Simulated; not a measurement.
A set of 12 reactions (redistribution), with CCSD(T)/CBS values in kJ/mol:

```
                                                                                        reaction      ΔE
                          `C=[CH][SnH2][Br]` + `B[SiH](F)Br` → `[Br][SnH2][Br]` + `B[SiH](F)C=C`   -18.5
                                          `FC[BH][SnH3]` + `O[SiH2]S` → `S[SiH2][SnH3]` + `OBCF`   -68.4
                                     `NB(O)CF` + `C=CB(N)[SiH2]F` → `NB(O)[SiH2]F` + `C=CB(N)CF`     6.1
                                          `PBS` + `C#[C][SnH2][Cl]` → `C#CBP` + `[SH][SnH2][Cl]`   -12.2
              `[CH3][GeH]([OH])[BH]O` + `B[NH][AlH2]` → `OB[NH][AlH2]` + `[BH2][GeH]([CH3])[OH]`    19.7
                   `O=[CH][GeH2][AlH2]` + `[SiH3]CCBr` → `O=[CH][GeH2][SiH3]` + `[AlH2][CH2]CBr`    13.6
           `[AlH2][SiH]([SiH3])[SiH3]` + `CN[SiH2]F` → `F[SiH]([SiH3])[SiH3]` + `CN[SiH2][AlH2]`    86.0
                       `F[SiH](F)[CH2][GeH3]` + `[SiH3]SS` → `F[SiH](F)S` + `[SiH3]S[CH2][GeH3]`   -29.2
                           `N[SiH](O)BO` + `N[SiH2]CS[SiH3]` → `N[SiH2][SiH](N)O` + `OBCS[SiH3]`   -19.9
                                   `CBO[SiH2]F` + `CN(C)[SiH2]O` → `CBN(C)C` + `O[SiH2]O[SiH2]F`   -74.5
`[CH3][GeH]([OH])[BH]O` + `N[Si](F)([SiH3])Cl` → `OB[Si](F)([SiH3])Cl` + `[CH3][GeH]([NH2])[OH]`    52.6
             `C[O][SnH]([CH3])[OH]` + `C=C[SiH](F)Br` → `[CH3][SnH]([OH])[Br]` + `C=C[SiH](F)OC`  -102.2
```

Program: an electronic-structure code. Geometries: PBE0-D4/def2-TZVP. ΔE: electronic, gas phase. CBS: MP2 limit from def2 TZ/QZ plus the TZ coupled-cluster correction, frozen cores. Functionals use def2-TZVPP. B3LYP here is the variant with VWN-RPA as its local correlation; programs differ in this. Elements past krypton have def2 core potentials. For Br, Ge, Sn outer-core shells are correlated without core-valence functions, which leaves a few kJ/mol of doubt a bond. Scalar relativity is left out up to krypton. Each species was taken in one conformer, which may not be the lowest. Close contacts that the SMILES don't draw, and that count in the energies: Br···B 2.66 Å in `B[SiH](F)Br`.

(1) Give the mean, mean absolute and largest difference (level minus CCSD(T)/CBS, kJ/mol) for: PBE-D4, B3LYP-D4, ωB97X-V, B2PLYP, PBE, r2SCAN, MP2/def2-TZVPP, SCS-MP2/def2-TZVPP, CCSD/def2-TZVPP, CCSD(T)/def2-TZVPP, HF/def2-QZVPP, MP2/def2-QZVPP, SCS-MP2/def2-QZVPP, CCSD/CBS(def2). (An estimate is asked.)

The largest T1 diagnostic in the set is 0.017, for `C#CBP` (customary mark 0.02).

CCSD(T)/CBS is a level of theory with its own doubt, and the functionals carry their triple-zeta basis error, so these figures describe this set and don't rank the functionals.

Answers

(1) The calculation gave: 
```
             level  mean  mean absolute  largest
            PBE-D4  -1.1            6.4    -12.1
          B3LYP-D4  -2.7            4.4    -12.3
           ωB97X-V  -1.5            2.6     -6.2
            B2PLYP  -1.4            2.2     -4.9
               PBE  -1.4            6.6    -11.8
            r2SCAN  -1.7            2.7    -11.0
    MP2/def2-TZVPP   2.1            3.2      9.1
SCS-MP2/def2-TZVPP   1.0            2.1      8.3
   CCSD/def2-TZVPP  -0.1            1.9      7.1
CCSD(T)/def2-TZVPP   0.9            1.8      8.4
     HF/def2-QZVPP  -6.6            8.6    -39.2
    MP2/def2-QZVPP   1.5            2.5      7.0
SCS-MP2/def2-QZVPP   0.4            1.5      3.3
    CCSD/CBS(def2)  -1.0            1.5     -6.3
```

Wall-clock times of runs on species here (5 to 15 atoms): PBE-D4/def2-TZVPP single point (47 runs), 0.95 to 39 s each on 2 to 4 threads, plus one NVIDIA H100 GPU for 3 of the runs; B3LYP-D4/def2-TZVPP single point (47 runs), 1.8 to 12 s each on 2 to 4 threads, plus one NVIDIA H100 GPU for 3 of the runs; wB97X-V/def2-TZVPP single point (47 runs), 2.1 to 28 s each on 2 to 4 threads, plus one NVIDIA H100 GPU for 3 of the runs; MP2/def2-QZVPP single point (46 runs), 3.6 to 60 s each on 2 to 4 threads, plus one NVIDIA H100 GPU for 6 of the runs; PBE0-D4/def2-TZVP relaxation (47 runs), 9.5 s to 2.2 min each on 2 to 4 threads, plus one NVIDIA H100 GPU for 6 of the runs; PBE0-D4/def2-TZVP vibrational analysis (27 runs), 29 s to 5.4 min each on 2 to 4 threads, plus one NVIDIA H100 GPU for 2 of the runs. They ran on various AMD EPYC, Arm Neoverse and Intel Xeon processors (where recorded). Some hosts and some GPUs were shared, so the times are rough. The program was a development build.
